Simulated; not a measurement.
Ionisation ladder of argon, from Ar III to Ar XIII. Each ion is in the ground configuration listed by NIST, and IE = E(next ion) - E(this ion). Calculated with a radial shooting solver on a logarithmic mesh with Libxc functionals: non-relativistic Kohn-Sham, PBE, spin-polarised, spherical densities, point nucleus; open shells are filled with parallel spins first.

species  configuration  E (hartree)  IE, Delta-SCF (eV)  -e(HOMO) (eV)     HOMO  <r> HOMO (bohr)  IE, NIST (eV)       kind  error (eV)
Ar III    [Ne] 3s2 3p4   -525.74704              40.500         33.989  3p down             1.48          40.74  semi-emp.      -0.235
Ar IV     [Ne] 3s2 3p3   -524.25867              59.195         51.606    3p up             1.39           59.6  semi-emp.      -0.385
Ar V      [Ne] 3s2 3p2   -522.08330              74.855         66.915    3p up             1.33           74.8  semi-emp.      +0.015
Ar VI     [Ne] 3s2 3p1   -519.33243              90.998         82.880    3p up             1.28          91.29       exp.      -0.292
Ar VII        [Ne] 3s2   -515.98832              123.88         115.64       3s             1.19          124.4  semi-emp.        -0.5
Ar VIII       [Ne] 3s1   -511.43572              143.91         135.39    3s up             1.16         143.46  semi-emp.        +0.5
Ar IX             [Ne]   -506.14695              422.90         394.96       2p            0.370          422.6  semi-emp.        +0.3
Ar X      [He] 2s2 2p5   -490.60554              479.92         451.16  2p down            0.360          479.8  semi-emp.        +0.2
Ar XI     [He] 2s2 2p4   -472.96877              537.99         508.87  2p down            0.350            540  semi-emp.        -2.4
Ar XII    [He] 2s2 2p3   -453.19799              620.39         587.93    2p up            0.337          619.0  semi-emp.        +1.4
Ar XIII   [He] 2s2 2p2   -430.39916              686.26         653.11    2p up            0.328          685.5  semi-emp.        +0.8

Reference values: NIST Atomic Spectra Database (exp. = measured, semi-emp. = semi-empirical, theory = theoretical value adopted there). Errors are taken from the NIST values before rounding. The ionisation energy per charge of the ion left behind rises most, in proportion, at Ar IX ([Ne]), from 17.989 to 46.989 eV. Against the entries that are not theoretical the mean signed error is -0.1 % and the largest -0.6 %. Open shells are spherical and high-spin; term and fine-structure splittings are not resolved.

Run times: 12 timed runs behind this took 0.05 to 3.1 s of wall time each (median 0.07 s), on one thread (processor not recorded).
